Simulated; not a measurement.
Born–Oppenheimer molecular dynamics of AlCl₂FH (5 atoms, charge 0, multiplicity 2). It starts at the highest image of a converged band. Of that band: A structure lower than the last end lies on the path between it and the top, so the climb from that side starts below the end, which may itself be a saddle point or a shallow side well. Neighbouring images differ by up to 2.3 eV, so the band resolves the path poorly. A vibrational analysis at the climbing image gives 2 clearly imaginary modes (701i, 109i cm⁻¹): a point of higher order. A lower path may pass nearby, or the ends, which weren't checked, may share the extra mode.

All numbers below come from UHF/def2-SVP.

| Quantity | Value |
| --- | --- |
| ensemble | NVE (velocity Verlet) |
| time step | 0.5 fs |
| steps asked | 200 |
| starting velocities drawn for | 100 K |
| seed | 3588 |

Frames 1 fs apart, positions in Å, forces in eV/Å.

Velocities at 80 fs (Å/ps):

```
Al -3.31 -2.66 -3.08
F 2.32 -0.20 0.45
H -14.07 15.89 6.17
Cl -0.30 1.08 -4.77
Cl 1.98 0.60 6.70
```

```xyz
5
Properties=species:S:1:pos:R:3:forces:R:3 time_fs=80 energy_less_start_eV=-0.165 T=526
Al -0.600 -0.110 -0.238 0.10 0.15 -0.45
F 0.132 -0.028 2.601 -0.15 -0.01 -0.66
H 0.719 0.808 -0.176 -0.24 -0.17 0.02
Cl -1.702 0.046 -2.078 0.10 0.00 0.24
Cl 0.464 0.030 4.161 0.19 0.04 0.86
5
Properties=species:S:1:pos:R:3:forces:R:3 time_fs=81 energy_less_start_eV=-0.171 T=541
Al -0.603 -0.113 -0.241 0.11 0.17 -0.45
F 0.134 -0.028 2.601 -0.10 -0.01 -0.43
H 0.704 0.823 -0.170 -0.25 -0.18 0.02
Cl -1.702 0.047 -2.082 0.10 -0.01 0.24
Cl 0.466 0.030 4.168 0.14 0.03 0.62
5
Properties=species:S:1:pos:R:3:forces:R:3 time_fs=82 energy_less_start_eV=-0.176 T=553
Al -0.606 -0.115 -0.245 0.09 0.17 -0.45
F 0.137 -0.029 2.601 -0.05 0.00 -0.18
H 0.686 0.836 -0.164 -0.22 -0.17 0.02
Cl -1.702 0.048 -2.087 0.10 -0.01 0.24
Cl 0.468 0.031 4.175 0.08 0.02 0.37
5
Properties=species:S:1:pos:R:3:forces:R:3 time_fs=83 energy_less_start_eV=-0.180 T=563
Al -0.609 -0.118 -0.248 0.06 0.14 -0.44
F 0.139 -0.029 2.601 0.00 0.01 0.06
H 0.666 0.848 -0.157 -0.18 -0.15 0.02
Cl -1.703 0.049 -2.092 0.09 -0.02 0.24
Cl 0.470 0.032 4.182 0.03 0.01 0.12
5
Properties=species:S:1:pos:R:3:forces:R:3 time_fs=84 energy_less_start_eV=-0.182 T=569
Al -0.613 -0.120 -0.252 0.00 0.11 -0.44
F 0.141 -0.029 2.601 0.05 0.02 0.29
H 0.645 0.858 -0.150 -0.12 -0.10 0.03
Cl -1.703 0.050 -2.096 0.09 -0.02 0.23
Cl 0.472 0.032 4.189 -0.02 0.00 -0.11
5
Properties=species:S:1:pos:R:3:forces:R:3 time_fs=85 energy_less_start_eV=-0.182 T=570
Al -0.616 -0.122 -0.256 -0.06 0.05 -0.43
F 0.143 -0.029 2.602 0.09 0.02 0.51
H 0.622 0.867 -0.143 -0.04 -0.05 0.04
Cl -1.703 0.051 -2.101 0.08 -0.02 0.22
Cl 0.474 0.033 4.196 -0.07 -0.01 -0.34
5
Properties=species:S:1:pos:R:3:forces:R:3 time_fs=86 energy_less_start_eV=-0.181 T=565
Al -0.619 -0.125 -0.259 -0.13 0.00 -0.42
F 0.145 -0.029 2.602 0.13 0.03 0.71
H 0.600 0.876 -0.135 0.04 0.01 0.04
Cl -1.703 0.052 -2.105 0.07 -0.02 0.21
Cl 0.476 0.033 4.203 -0.11 -0.02 -0.54
5
Properties=species:S:1:pos:R:3:forces:R:3 time_fs=87 energy_less_start_eV=-0.177 T=557
Al -0.622 -0.127 -0.264 -0.19 -0.06 -0.41
F 0.148 -0.029 2.603 0.17 0.04 0.89
H 0.577 0.885 -0.127 0.11 0.07 0.05
Cl -1.703 0.053 -2.110 0.06 -0.03 0.20
Cl 0.478 0.034 4.210 -0.14 -0.02 -0.72
5
Properties=species:S:1:pos:R:3:forces:R:3 time_fs=88 energy_less_start_eV=-0.173 T=547
Al -0.626 -0.130 -0.268 -0.23 -0.10 -0.40
F 0.150 -0.030 2.604 0.20 0.04 1.04
H 0.555 0.895 -0.119 0.16 0.11 0.06
Cl -1.703 0.055 -2.114 0.05 -0.03 0.18
Cl 0.480 0.035 4.217 -0.18 -0.03 -0.88
5
Properties=species:S:1:pos:R:3:forces:R:3 time_fs=89 energy_less_start_eV=-0.170 T=538
Al -0.629 -0.132 -0.272 -0.24 -0.12 -0.38
F 0.153 -0.030 2.606 0.22 0.04 1.17
H 0.535 0.905 -0.110 0.18 0.14 0.06
Cl -1.704 0.056 -2.118 0.04 -0.03 0.16
Cl 0.482 0.035 4.223 -0.20 -0.04 -1.01
5
Properties=species:S:1:pos:R:3:forces:R:3 time_fs=90 energy_less_start_eV=-0.167 T=532
Al -0.633 -0.135 -0.277 -0.22 -0.11 -0.36
F 0.155 -0.030 2.608 0.24 0.05 1.27
H 0.517 0.917 -0.100 0.18 0.14 0.06
Cl -1.704 0.057 -2.122 0.03 -0.03 0.14
Cl 0.484 0.036 4.229 -0.22 -0.04 -1.12
5
Properties=species:S:1:pos:R:3:forces:R:3 time_fs=91 energy_less_start_eV=-0.166 T=529
Al -0.636 -0.137 -0.281 -0.17 -0.08 -0.33
F 0.158 -0.030 2.611 0.25 0.05 1.34
H 0.501 0.931 -0.090 0.14 0.11 0.06
Cl -1.704 0.058 -2.127 0.01 -0.03 0.12
Cl 0.486 0.036 4.235 -0.24 -0.04 -1.20
```

Of the whole run (100 fs, mean temperature of the second half 467 K): The conserved energy stayed within 0.0084 meV per atom of its start (net change -0.0016 meV per atom), so the integration is sound. The kinetic energy rose, since the run started high on the potential surface and went downhill. It ends in pieces (AlClH + ClF), so much of that is their flight and rotation, not heat. A run of 0.1 ps of so small a system gives no equilibrium averages.

Time of the run: 6.1 min on 1 thread of Arm Neoverse V1, with other jobs on the host, peak memory 0.19 GiB.
